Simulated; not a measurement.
The numbers below are computed, except where a source is named.
Task: Isoelectronic series with 4 electrons, each ion in its NIST ground configuration. Level of theory: Dirac Kohn-Sham, PBE, spin-unpolarised, spherical densities, finite nucleus; Fermi nuclear charge, rms radius of each element as measured or else 0.836 A^(1/3) + 0.57 fm (a radial shooting solver on a logarithmic mesh with Libxc functionals). Total energies (hartree) and mean radii <r> (bohr) (* marks an orbital that is empty in some or all of the ions):

ion     configuration  E (hartree)   2p1/2*    2s1/2    1s1/2
Tl77+        [He] 2s2   -8971.6952  0.05317  0.06534  0.01626
Bi79+        [He] 2s2   -9482.6137  0.05131  0.06320  0.01574
At81+        [He] 2s2  -10013.5677  0.04952  0.06114  0.01523
Fr83+        [He] 2s2  -10565.0014  0.04780  0.05915  0.01475
Ac85+        [He] 2s2  -11138.6362  0.04613  0.05724  0.01428
Pa87+        [He] 2s2  -11734.8849  0.04453  0.05540  0.01383
Np89+        [He] 2s2  -12354.9305  0.04297  0.05361  0.01339
Am91+        [He] 2s2  -12999.3610  0.04145  0.05189  0.01297
Bk93+        [He] 2s2  -13671.5855  0.03999  0.05022  0.01256
Es95+        [He] 2s2  -14370.9476  0.03856  0.04860  0.01216
Lr99+        [He] 2s2  -15859.4701  0.03580  0.04549  0.01139
Db101+       [He] 2s2  -16652.9183  0.03447  0.04399  0.01102
Bh103+       [He] 2s2  -17481.8322  0.03316  0.04253  0.01066

Estimate the row of Md97+ ([He] 2s2).

Result: E (hartree) -15099.6906; 2p1/2* 0.03716; 2s1/2 0.04702; 1s1/2 0.01177.

Time and hardware: 14 timed runs behind this took 0.04 s of wall time each, on one thread (processor not recorded).
